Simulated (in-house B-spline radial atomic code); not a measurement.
Po⁹⁺: [Kr] 4d10 4f14 5s2 (5p1/2)1 (5p3/2)4 5d8 (with a hole in an inner shell)

Level of theory: Dirac-Hartree-Fock, average of the jj configuration, Fermi nucleus of rms radius 5.5628 fm; calculated with a B-spline radial code for spherical atoms.

Effective charges: Z_r = [3n² - l(l+1)]/(2<r>) from the radius, Z_e = n√(-2ε) from the energy, and Slater's rules. Values are occupation-weighted means over j. An effective charge above Z reflects the relativistic contraction of the inner shells.

```csv
shell,electrons,ε (eV),<r> (bohr),Z_r,Z_e,Slater
1s,2,-93883,0.01554,96.53,83.07,83.70
2s,2,-17216,0.06464,92.82,71.14,79.85
2p,6,-14884,0.05907,84.65,66.15,79.85
3s,2,-4359.8,0.1679,80.43,53.70,72.75
3p,6,-3675.6,0.1697,73.66,49.31,72.75
3d,10,-2916.6,0.1552,67.65,43.92,62.85
4s,2,-1162.4,0.3696,64.94,36.97,56.25
4p,6,-931.59,0.3925,58.60,33.10,56.25
4d,10,-646.48,0.4128,50.88,27.57,44.85
4f,14,-341.45,0.4253,42.32,20.04,33.45
5s,2,-328.95,0.8053,46.57,24.59,26.70
5p,5,-255.69,0.9027,40.43,21.68,26.70
5d,8,-169.97,1.062,32.48,17.67,14.55
```

The least bound orbital is 5d5/2 at -169 eV, and it is also the most diffuse (<r> = 1.07 bohr).

For the 1s electron the small component carries 10.3 % of the norm, the zero-frequency Breit interaction raises the level by 372.6 eV, self-energy by 244.5 eV, and vacuum polarisation lowers it by 53.78 eV.

The run behind this took 1.9 s of wall time on one thread (processor not recorded).
